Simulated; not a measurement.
Computed with an electronic-structure code on PBE0-D4/def2-TZVP structures; ΔE is electronic, products minus reactants. CCSD(T)/CBS is the MP2 limit (def2-TZVPP, def2-QZVPP) plus CCSD(T) − MP2 in def2-TZVPP, frozen cores. This one scheme is used for every species. Functionals use def2-TZVPP. B3LYP here is the variant with VWN-RPA as its local correlation; programs differ in this. One conformer a species, not always the lowest.

Consider the formal exchange of groups at a C–O bond: `CB(C)CO` + SiH₄ → `CB(C)C[SiH3]` + H₂O.

```
             level  ΔE (kJ/mol)  difference from CCSD(T)/CBS
            PBE-D4       -107.3                         10.2
         r2SCAN-D4       -109.3                          8.2
           PBE0-D4       -111.2                          6.3
            B2PLYP       -104.9                         12.6
               PBE       -101.5                         16.0
              PBE0       -105.9                         11.6
             B3LYP        -95.9                         21.6
     HF/def2-TZVPP        -93.0                         24.5
    MP2/def2-TZVPP       -122.8                         -5.3
SCS-MP2/def2-TZVPP       -112.7                          4.8
CCSD(T)/def2-TZVPP       -111.9                          5.6
     HF/def2-QZVPP        -93.7                         23.8
    MP2/def2-QZVPP       -126.3                         -8.8
SCS-MP2/def2-QZVPP       -116.2                          1.3
      HF/CBS(def2)        -93.8                         23.7
     MP2/CBS(def2)       -128.4                        -10.9
       CCSD(T)/CBS       -117.5                            0
```

Largest T1 diagnostic among the species: 0.011.

The D4 term adds −9.1 kJ/mol with B3LYP and −5.3 kJ/mol with PBE0; it sums over pairs of atoms, weighted by their polarisabilities, and B3LYP, whose exchange is more repulsive, gets the larger term. From PBE to PBE0 (25 % exact exchange), in def2-TZVPP and without D4, ΔE moves by −4.4 kJ/mol.

CCSD(T)/CBS has its own doubt, a few kJ/mol and more with outer-core shells, so smaller differences from it don't rank the levels.

Wall times of runs on species here (3 to 16 atoms): PBE-D4/def2-TZVPP single point (4 runs), 0.25 to 4.4 s each on 2 to 4 threads; PBE0-D4/def2-TZVPP single point (4 runs), 0.2 to 4.8 s each on 2 to 4 threads; CCSD(T)/def2-QZVPP single point (2 runs), 1.4 to 12 s each on 2 threads; PBE0-D4/def2-TZVP vibrational analysis (3 runs), 0.8 s to 4.9 min each on 2 to 4 threads; PBE0-D4/def2-TZVP relaxation (4 runs), 0.8 s to 2.2 min each on 2 to 4 threads; CCSD(T)/def2-TZVPP single point (4 runs), 0.3 s to 19 min each on 2 to 4 threads. They ran on Arm Neoverse N1 or Arm Neoverse V1 (where recorded). Some hosts were shared, and the program was a development build.
